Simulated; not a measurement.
Mulliken charges of CH3F2ISn, SMILES `[CH3][Sn]([F])([F])[I]` from B3LYP/def2-TZVPP (PBE0-D4/def2-TZVP geometry).

```json
{"atom": "C1", "x (Å)": "-0.831", "y (Å)": "-0.564", "z (Å)": "0.729", "charge (e)": "-0.562"}
{"atom": "Sn2", "x (Å)": "0.624", "y (Å)": "0.328", "z (Å)": "-0.516", "charge (e)": "1.268"}
{"atom": "F3", "x (Å)": "2.342", "y (Å)": "0.187", "z (Å)": "0.303", "charge (e)": "-0.472"}
{"atom": "F4", "x (Å)": "0.834", "y (Å)": "-0.710", "z (Å)": "-2.103", "charge (e)": "-0.472"}
{"atom": "I5", "x (Å)": "0.322", "y (Å)": "2.843", "z (Å)": "-1.264", "charge (e)": "-0.218"}
{"atom": "H6", "x (Å)": "-0.890", "y (Å)": "-0.003", "z (Å)": "1.660", "charge (e)": "0.151"}
{"atom": "H7", "x (Å)": "-0.518", "y (Å)": "-1.590", "z (Å)": "0.921", "charge (e)": "0.157"}
{"atom": "H8", "x (Å)": "-1.790", "y (Å)": "-0.549", "z (Å)": "0.215", "charge (e)": "0.151"}
```

**Question.** By hand: the dipole of these point charges (1 e Å = 4.8032 D).

**Answer.** Σ q r = (-0.797, 0.027, 0.489) e Å, of length 0.935 e Å = 4.49 D.

**Question.** How does the dipole of the full density compare? (Estimate.)

**Answer.** Computed: (-0.691, 0.047, 0.416) e Å, 3.88 D; the point charges give 1.16 times that, at 2° from its direction.

Point charges leave out the atoms' own dipoles, such as those of lone pairs, and Mulliken's split depends on the basis, so the two needn't agree.

B3LYP here is the variant with VWN-RPA as its local correlation; programs differ in this.

Wall times of runs on this molecule (8 atoms): PBE0-D4/def2-TZVPP single point, 3.1 s; PBE0-D4/def2-TZVP relaxation, 30 s; PBE0-D4/def2-TZVP vibrational analysis, 2.1 min. They ran on 4 threads of Arm Neoverse V2. The hosts were shared, so the times are rough. The program was a development build.
